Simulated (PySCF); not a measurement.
Input file for PySCF: R-HF/3-21G on H6InN (SMILES N.[InH3]), a point of a bond scan (R = 1.741 Å).

```python
from pyscf import gto, scf, dft, mp
from pyscf.data.elements import chemcore

mol = gto.M(
    atom='''
    In   -0.31955275   -0.04954558    0.23611155
    H     0.53990226   -0.80253551    1.55008233
    H    -0.72353603    1.64023886    0.35273930
    H    -1.21100691   -1.05393768   -0.87234772
    N     1.61916781    0.25104651   -1.19637280
    H     1.35600044    0.69551979   -2.06912962
    H     2.04781425   -0.64205645   -1.41350722
    H     2.31473594    0.83317866   -0.74269321
    ''',
    basis='3-21g',
    charge=0, spin=0, verbose=3, max_memory=1800)
mf = scf.RHF(mol)
mf.conv_tol = 1e-8
mf.max_cycle = 100
mf.kernel()
if not mf.converged:
    mf = mf.newton().run(mf.mo_coeff, mf.mo_occ)
```

**Question.** Predict the final total energy.

**Answer.** -5772.3394 hartree.
